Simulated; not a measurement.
`C[SiH](Cl)Cl` + `[NH2][GeH2][Cl]` → `[Cl][GeH2][NH][SiH](Cl)Cl` + CH₄  (ligand exchange at the Si–C bond)

Gas-phase electronic energies from the program, PBE0-D4/def2-TZVP geometries. CBS: MP2 limit from def2 TZ/QZ plus the TZ coupled-cluster correction, frozen cores. This one scheme is used for every species. DFT in def2-TZVPP. B3LYP here is the variant with VWN-RPA as its local correlation; programs differ in this. For Ge outer-core shells are correlated without core-valence functions, which leaves a few kJ/mol of doubt a bond. Scalar relativity is left out up to krypton. One conformer a species, not always the lowest.

`C[SiH](Cl)Cl`:

```xyz
8

C    -0.887    0.444    0.286
Si    0.753   -0.305   -0.116
Cl    1.448    0.453   -1.889
Cl    0.562   -2.337   -0.297
H    -1.263    0.040    1.229
H    -0.790    1.529    0.381
H    -1.610    0.225   -0.502
H     1.786   -0.049    0.908
```

`[NH2][GeH2][Cl]`:

```xyz
7

N    -0.559   -0.815   -0.675
Ge    0.481    0.465    0.090
Cl   -0.115    0.927    2.131
H    -1.529   -0.560   -0.797
H    -0.509   -1.723   -0.236
H     0.316    1.766   -0.698
H     1.915   -0.060    0.183
```

`[Cl][GeH2][NH][SiH](Cl)Cl`:

Z-matrix (Å, degrees):
```
Ge
N 1 1.831
Cl 1 2.158 2 109.5
H 1 1.531 2 106.9 3 -115.6
H 1 1.525 2 110.8 3 117.6
Si 2 1.700 1 130.0 3 -72.0
H 2 1.011 1 113.4 3 96.3
Cl 6 2.046 2 110.3 1 -133.4
Cl 6 2.040 2 107.5 1 -13.6
H 6 1.473 2 114.9 1 107.0
```

CH₄:

Z-matrix (Å, degrees):
```
C
H 1 1.090
H 1 1.090 2 109.5
H 1 1.090 2 109.5 3 -120.0
H 1 1.090 2 109.5 3 120.0
```

```json
{"level": "PBE-D4", "ΔE (kcal/mol)": "-13.9", "difference from CCSD(T)/CBS": "2.3"}
{"level": "r2SCAN-D4", "ΔE (kcal/mol)": "-15.1", "difference from CCSD(T)/CBS": "1.1"}
{"level": "PBE0-D4", "ΔE (kcal/mol)": "-14.7", "difference from CCSD(T)/CBS": "1.5"}
{"level": "B3LYP-D4", "ΔE (kcal/mol)": "-16.5", "difference from CCSD(T)/CBS": "-0.3"}
{"level": "ωB97X-V", "ΔE (kcal/mol)": "-15.3", "difference from CCSD(T)/CBS": "0.9"}
{"level": "ωB97M-V", "ΔE (kcal/mol)": "-15.5", "difference from CCSD(T)/CBS": "0.7"}
{"level": "B2PLYP", "ΔE (kcal/mol)": "-15.2", "difference from CCSD(T)/CBS": "1.0"}
{"level": "PBE", "ΔE (kcal/mol)": "-12.2", "difference from CCSD(T)/CBS": "4.0"}
{"level": "r2SCAN", "ΔE (kcal/mol)": "-14.6", "difference from CCSD(T)/CBS": "1.6"}
{"level": "PBE0", "ΔE (kcal/mol)": "-13.1", "difference from CCSD(T)/CBS": "3.1"}
{"level": "HF/def2-TZVPP", "ΔE (kcal/mol)": "-15.8", "difference from CCSD(T)/CBS": "0.4"}
{"level": "MP2/def2-TZVPP", "ΔE (kcal/mol)": "-17.0", "difference from CCSD(T)/CBS": "-0.8"}
{"level": "CCSD(T)/def2-TZVPP", "ΔE (kcal/mol)": "-16.3", "difference from CCSD(T)/CBS": "-0.1"}
{"level": "SCS-MP2/def2-QZVPP", "ΔE (kcal/mol)": "-16.7", "difference from CCSD(T)/CBS": "-0.5"}
{"level": "HF/CBS(def2)", "ΔE (kcal/mol)": "-15.9", "difference from CCSD(T)/CBS": "0.3"}
{"level": "MP2/CBS(def2)", "ΔE (kcal/mol)": "-16.9", "difference from CCSD(T)/CBS": "-0.7"}
{"level": "CCSD(T)/CBS", "ΔE (kcal/mol)": "-16.2", "difference from CCSD(T)/CBS": "0"}
```

Largest T1 diagnostic among the species: 0.010.

The D4 term adds −2.7 kcal/mol with B3LYP and −1.6 kcal/mol with PBE0; it sums over pairs of atoms, weighted by their polarisabilities, and B3LYP, whose exchange is more repulsive, gets the larger term. From PBE to PBE0 (25 % exact exchange), in def2-TZVPP and without D4, ΔE moves by −0.9 kcal/mol.

CCSD(T)/CBS has its own doubt, a few kJ/mol and more with outer-core shells, so smaller differences from it don't rank the levels.

Wall-clock times of runs on species here (5 to 10 atoms): PBE-D4/def2-TZVPP single point (4 runs), 0.3 to 2.5 s each on 2 threads, plus one NVIDIA H100 GPU for one of the runs; B3LYP-D4/def2-TZVPP single point (4 runs), 0.4 to 5.5 s each on 2 threads, plus one NVIDIA H100 GPU for one of the runs; CCSD(T)/def2-QZVPP single point, 4.8 s on 2 threads; wB97M-V/def2-TZVPP single point (4 runs), 0.9 to 13 s each on 2 threads, plus one NVIDIA H100 GPU for one of the runs; PBE0-D4/def2-TZVP relaxation (4 runs), 0.85 to 21 s each on 2 threads, plus one NVIDIA H100 GPU for one of the runs; PBE0-D4/def2-TZVP vibrational analysis (3 runs), 1.7 s to 1.9 min each on 2 threads. The processor was AMD EPYC 7R13 (where recorded). Some hosts and some GPUs were shared, so the times are rough. The program was a development build.
